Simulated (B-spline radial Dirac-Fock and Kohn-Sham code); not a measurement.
# Compton profile of Mt

System: the Mt atom, [Rn] 5f14 6d9 (not the ground configuration).

Calculated with a radial B-spline solver, using the impulse approximation on relativistic Hartree-Fock (Dirac-Fock) wave functions, averaged over the configuration. pz is in atomic units of momentum; subshell profiles are per electron, for a selection of subshells; open shells are spread over both j values by their weights.

```csv
pz,J total,J 3d3/2,J 3d5/2,J 5p1/2,J 6d5/2
0,11.36,0.0195,0.0205,0.107,0.384
0.23,11.33,0.0195,0.0205,0.107,0.384
0.31,11.29,0.0195,0.0205,0.107,0.382
0.41,11.19,0.0195,0.0205,0.107,0.377
0.55,10.96,0.0195,0.0205,0.107,0.359
0.73,10.45,0.0195,0.0205,0.107,0.318
0.97,9.521,0.0195,0.0205,0.107,0.247
1.3,8.155,0.0195,0.0205,0.105,0.154
1.7,6.802,0.0195,0.0205,0.102,0.0754
2.3,5.579,0.0195,0.0205,0.0931,0.0215
3,4.792,0.0195,0.0205,0.0767,0.00618
4,3.842,0.0195,0.0205,0.0490,0.00477
5.3,2.755,0.0195,0.0205,0.0217,0.00322
7.1,1.914,0.0194,0.0204,0.00984,0.000881
9.4,1.409,0.0191,0.0200,0.00903,0.000405
12,1.018,0.0184,0.0191,0.00527,0.000342
17,0.5622,0.0153,0.0155,0.00113,7.79e-05
22,0.3401,0.0111,0.0108,0.000987,3.43e-05
```

J(0) = 11.36. The 6d5/2 subshell gives the largest part, 18 %.

Mean momentum ⟨p⟩ by subshell (a.u.): 1s1/2 163, 2s1/2 57.5, 2p1/2 73.4, 2p3/2 50.6, 3s1/2 27.1, 3p1/2 32.2, 3p3/2 25.5, 3d3/2 30.5, 3d5/2 28.9, 4s1/2 14.6, 4p1/2 16.5, 4p3/2 13.8, 4d3/2 15.6, 4d5/2 14.9, 4f5/2 16.7, 4f7/2 16.4, 5s1/2 7.78, 5p1/2 8.44, 5p3/2 7.14, 5d3/2 7.50, 5d5/2 7.16, 5f5/2 6.69, 5f7/2 6.52, 6s1/2 3.52, 6p1/2 3.62, 6p3/2 2.81, 6d3/2 2.18, 6d5/2 1.94.
